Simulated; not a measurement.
The gradient vanishes at this geometry of H2P (charge +1).

```xyz
3

P     -0.0112     0.4560     0.0026
H     -1.2338    -0.2583    -0.0009
H      1.2449    -0.1976    -0.0018
```
Charge +1, spin multiplicity 3.

**Question.** Minimum or saddle, according to PBE0/def2-TZVP, unrestricted?

**Answer.** Minimum. Modes (cm⁻¹): 962, 2379, 2460. At this level the state lies 11.5 kcal/mol above the end found at multiplicity 1, a slightly broken-symmetry solution (<S²> = 0.13 instead of 0). For the triplet, <S²> = 2.00.
